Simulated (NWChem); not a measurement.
```tsv
	SMILES	formula	geometry optimised at
A	F[SiH]1OC(=C)O1	C2H3FO2Si	PBE-D3(BJ)/def2-SVP
B	C[C@H]([SiH3])C#N	C3H7NSi	B3LYP/6-31G* (spherical d)
C	C/C=C(/Cl)C	C4H7Cl	B3LYP/6-31G* (spherical d)
D	O1C(=O)[Si@@H](C1)Cl	C2H3ClO2Si	PBE-D3(BJ)/def2-SVP
```

Problem. Rank by solvation free energy in water, lowest first, as NWChem gives it at M06-2X/def2-SVP with SMD on gas-phase geometries. Flexible species stand in one conformer each, which need not be the lowest.

Solution. D (-4.7 kcal/mol), A (-2.6 kcal/mol), B (-1.4 kcal/mol), C (0.1 kcal/mol)
